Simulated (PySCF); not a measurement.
Cl3Si, charge +1, singlet, at a GFN2-xTB geometry (a state made from the parent by changing its charge), atoms displaced at random by about 0.03 Å a coordinate; DF-B3LYP/6-31G, gradient (PySCF).

The PySCF input:
```python
from pyscf import gto, scf, dft

mol = gto.Mole()
mol.atom = '''
    Cl    1.92368101   -0.46890868   -0.03732188
    Si   -0.03298565   -0.00434020   -0.00579392
    Cl   -1.32247069   -1.44116340    0.01183131
    Cl   -0.61508738    1.82053701    0.03231700
'''
mol.basis = '6-31g'
mol.charge = 1
mol.verbose = 4
mol.build()

mf = dft.RKS(mol)
mf.xc = 'b3lyp'
mf = mf.density_fit(auxbasis='def2-universal-jkfit')
mf.kernel()
g = mf.nuc_grad_method()
g.auxbasis_response = False
grad = g.kernel()
```

Output, abridged:

```
PySCF version 2.14.0

[INPUT] verbose = 4
[INPUT] num. atoms = 4
[INPUT] num. electrons = 64
[INPUT] charge = 1
[INPUT] spin (= nelec alpha-beta = 2S) = 0
[INPUT] symmetry False subgroup None
[INPUT] Mole.unit = angstrom
[INPUT] Symbol           X                Y                Z      unit          X                Y                Z       unit  Magmom
[INPUT]  1 Cl     1.923681010000  -0.468908680000  -0.037321880000 AA    3.635230259927  -0.886108982631  -0.070528131654 Bohr   0.0
[INPUT]  2 Si    -0.032985650000  -0.004340200000  -0.005793920000 AA   -0.062333844541  -0.008201789326  -0.010948921988 Bohr   0.0
[INPUT]  3 Cl    -1.322470690000  -1.441163400000   0.011831310000 AA   -2.499107411865  -2.723404126747   0.022357935595 Bohr   0.0
[INPUT]  4 Cl    -0.615087380000   1.820537010000   0.032317000000 AA   -1.162346690876   3.440316348535   0.061070279168 Bohr   0.0

nuclear repulsion = 329.26240619393
number of shells = 28
number of NR pGTOs = 184
number of NR cGTOs = 52
basis = 6-31g
ecp = {}

******** <class 'pyscf.df.df_jk.DFRKS'> ********
method = DFRKS
initial guess = minao
damping factor = 0
level_shift factor = 0
DIIS = <class 'pyscf.scf.diis.CDIIS'>
diis_start_cycle = 1
diis_space = 8
diis_damp = 0
SCF conv_tol = 1e-09
SCF conv_tol_grad = None
SCF max_cycles = 50
direct_scf = False
XC library pyscf.dft.libxc version 7.1.2
    S. Lehtola, C. Steigemann, M. J. T. Oliveira, and M. A. L. Marques,  SoftwareX 7, 1–5 (2018)
XC functionals = b3lyp
    P. J. Stephens, F. J. Devlin, C. F. Chabalowski, and M. J. Frisch,  J. Phys. Chem. 98, 11623 (1994)
radial grids:
    Treutler-Ahlrichs [JCP 102, 346 (1995); DOI:10.1063/1.469408] (M4) radial grids

becke partition: Becke, JCP 88, 2547 (1988); DOI:10.1063/1.454033
pruning grids: <function nwchem_prune>
grids dens level: 3
symmetrized grids: False
atomic radii adjust function: <function treutler_atomic_radii_adjust>
small_rho_cutoff = 0
Set gradient conv threshold to 3.16228e-05
Initial guess from minao.
tot grids = 75824
******** <class 'pyscf.df.df.DF'> ********
auxbasis = def2-universal-jkfit
init E= -1670.82126339389
  HOMO = -0.368573954322608  LUMO = -0.0917364922318095  gap/eV = 7.53313
cycle= 1 E= -1669.56748372339  delta_E= 1.25  |g|= 0.553  |ddm|= 2.41
  HOMO = -0.565083303620677  LUMO = -0.433324186979586  gap/eV = 3.58535
cycle= 2 E= -1669.42850024634  delta_E= 0.139  |g|= 0.87  |ddm|= 2.69
  HOMO = -0.585920253855367  LUMO = -0.361907958765004  gap/eV = 6.09569
cycle= 3 E= -1669.71375797264  delta_E= -0.285  |g|= 0.0572  |ddm|= 1.55
  HOMO = -0.569830587019573  LUMO = -0.348935900996614  gap/eV = 6.01085
cycle= 4 E= -1669.71452314137  delta_E= -0.000765  |g|= 0.0348  |ddm|= 0.154
  HOMO = -0.57238108019654  LUMO = -0.347514560120395  gap/eV = 6.11893
cycle= 5 E= -1669.7149403157  delta_E= -0.000417  |g|= 0.00788  |ddm|= 0.0672
  HOMO = -0.572908679617687  LUMO = -0.348112688681237  gap/eV = 6.11701
cycle= 6 E= -1669.71496113907  delta_E= -2.08e-05  |g|= 0.000353  |ddm|= 0.0134
  HOMO = -0.57293965989276  LUMO = -0.348091853100101  gap/eV = 6.11842
cycle= 7 E= -1669.71496116623  delta_E= -2.72e-08  |g|= 0.000264  |ddm|= 0.000968
  HOMO = -0.572941155983163  LUMO = -0.348089255847031  gap/eV = 6.11853
cycle= 8 E= -1669.71496119111  delta_E= -2.49e-08  |g|= 2.39e-05  |ddm|= 0.000454
  HOMO = -0.572939263529847  LUMO = -0.348088887475386  gap/eV = 6.11849
cycle= 9 E= -1669.71496119136  delta_E= -2.41e-10  |g|= 1.18e-06  |ddm|= 5.54e-05
  HOMO = -0.572939340374614  LUMO = -0.348088940416492  gap/eV = 6.11849
Extra cycle  E= -1669.71496119136  delta_E=    0  |g|= 1.73e-06  |ddm|= 5.79e-06
converged SCF energy = -1669.71496119136

******** <class 'pyscf.df.grad.rks.Gradients'> for <class 'pyscf.df.df_jk.DFRKS'> ********
unit = Eh/Bohr
grid_response = False
--------------- DFRKS gradients ---------------
         x                y                z
0 Cl    -0.0348108793     0.0068695751     0.0007949657
1 Si    -0.0471223405     0.0197585382     0.0012490950
2 Cl     0.0553770997     0.0619013565    -0.0004899722
3 Cl     0.0265975544    -0.0885471003    -0.0015528077
----------------------------------------------
```
